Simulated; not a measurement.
Reaction (ligand exchange at the Si–Br bond): `B[SiH](Cl)Br` + NH₃ → `B[SiH](N)Cl` + HBr

Computed with an electronic-structure code on PBE0-D4/def2-TZVP structures; ΔE is electronic, products minus reactants. CBS: MP2 limit from def2 TZ/QZ plus the TZ coupled-cluster correction, frozen cores. This one scheme is used for every species. DFT in def2-TZVPP. For Br outer-core shells are correlated without core-valence functions, which leaves a few kJ/mol of doubt a bond. Scalar relativity is left out up to krypton. Each species was taken in one conformer, which may not be the lowest. Close contacts that the SMILES don't draw, and that count in the energies: Br···B 2.50 Å in `B[SiH](Cl)Br`; Cl···B 2.18 Å in `B[SiH](N)Cl`.

| species | PBE-D4 energy (Eh) |
| --- | --- |
| `B[SiH](Cl)Br` | -3349.82908 |
| NH₃ | -56.51101 |
| `B[SiH](N)Cl` | -831.95735 |
| HBr | -2574.36879 |

Task: Work out ΔE.

Result: ΔE = (-831.95735) + (-2574.36879) − (-3349.82908) − (-56.51101) = 0.01395 Eh = +8.8 kcal/mol. CCSD(T)/CBS gives +9.8 kcal/mol.

Largest T1 diagnostic among the species: 0.012.

In def2-TZVPP, CCSD(T) changes the Hartree–Fock value by −1.9 kcal/mol (the triples alone add −0.1 kcal/mol) and MP2 changes it by −1.2 kcal/mol. At CCSD(T), def2-SVP lies −3.9 kcal/mol from the extrapolated value and def2-TZVPP −1.2 kcal/mol. Leaving LDA and LC-ωPBE aside and taking each functional with its dispersion term where it has one, the values, not all of them listed here, spread over 2.5 kcal/mol, from CAM-B3LYP-D4 to BHLYP-D4. LDA lies −3.3 kcal/mol from PBE without D4.

Wall times of runs on species here (2 to 9 atoms): CCSD(T)/def2-SVP single point (4 runs), 0.45 to 4.3 s each; PBE-D4/def2-TZVPP single point (4 runs), 0.55 to 3.1 s each; B3LYP-D4/def2-TZVPP single point (4 runs), 0.55 to 6 s each; PBE0-D4/def2-TZVP vibrational analysis (4 runs), 3.5 s to 2.4 min each. They ran on 2 threads of various AMD EPYC and Arm Neoverse processors. The hosts were shared, and the program was a development build.
